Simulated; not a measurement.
Fractional charge and spin in the 7s shell of radium: the spin-up occupation runs from 0 to 1 and the spin-down occupation from 0 to 1; the fullest corner is Ra, [Rn] 7s(up 1, down 1). Method: scalar-relativistic Kohn-Sham, PBE, spin-polarised, spherical densities, finite nucleus; Fermi nuclear charge, rms radius of each element as measured or else 0.836 A^(1/3) + 0.57 fm; computed with a radial shooting solver on a logarithmic mesh with Libxc functionals. Energy (eV) above the fullest corner. The planes named below are the two flat planes that join the four corners, with an edge along up + down = one added electron.

| down \ up | 0 | 0.5 | 1 |
|---|---|---|---|
| 0 | 15.582 | 9.847 | 5.290 |
| 0.5 | 9.847 | 5.442 | 2.133 |
| 1 | 5.290 | 2.133 | 0.000 |

Corners above the fullest one (they belong to Ra+ and the next ion): (up 1, down 0) 5.290 eV, (up 0, down 1) 5.290 eV, (up 0, down 0) 15.582 eV. With half an added electron in each spin the energy lies 0.152 eV from the planes (fractional-spin error, the static-correlation error of a stretched bond), and with half an added electron in spin up alone -0.589 eV (fractional-charge error). For a frontier s shell over closed shells the exact functional lies on the planes.

Cost: 6 timed runs behind this took 0.32 to 0.35 s of wall time each (median 0.34 s), on one thread (processor not recorded).
